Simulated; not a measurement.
Reactions of `[CH3][Zn][F]`.

Program: an electronic-structure code. Geometries: PBE0-D4/def2-TZVP. ΔE: electronic, gas phase. CCSD(T)/CBS is the MP2 limit (def2-TZVPP, def2-QZVPP) plus CCSD(T) − MP2 in def2-TZVPP, frozen cores. This one scheme is used for every species. DFT in def2-TZVPP. For Ga outer-core shells are correlated without core-valence functions, which leaves a few kJ/mol of doubt a bond. Scalar relativity is left out up to krypton. One conformer a species, not always the lowest.

```csv
reaction,CCSD(T)/CBS(def2) (kcal/mol)
`[CH3][Zn][F]` + `O[SiH2]S[SiH2]F` → `CO[SiH2]S[SiH2]F` + `[F][ZnH]`,22.2
`[CH3][Zn][F]` + `N[SiH2]OCO` → `O[CH2][Zn][F]` + `CO[SiH2]N`,18.9
`[CH3][Zn][F]` + `CC(C)OC(C)(C)C` → `CC(C)[O][Zn][F]` + `CC(C)(C)C`,?
`[CH3][Zn][F]` + `[GaH2][CH]1CO1` → `[F][Zn][CH]1CO1` + `[CH3][GaH2]`,3.0
```

(1) Fill in the missing values. (Estimate.)

Largest T1 diagnostic: 0.018, for `[F][ZnH]`.

Answers

(1) Computed: `[CH3][Zn][F]` + `CC(C)OC(C)(C)C` → `CC(C)[O][Zn][F]` + `CC(C)(C)C`: -13.9 kcal/mol.

Wall times of runs on species here: PBE0-D4/def2-TZVP vibrational analysis (7 runs), 9.5 s to 2.4 min each. They ran on 2 to 4 threads of various AMD EPYC, Arm Neoverse and Intel Xeon processors (where recorded). Some shared hosts; development build.
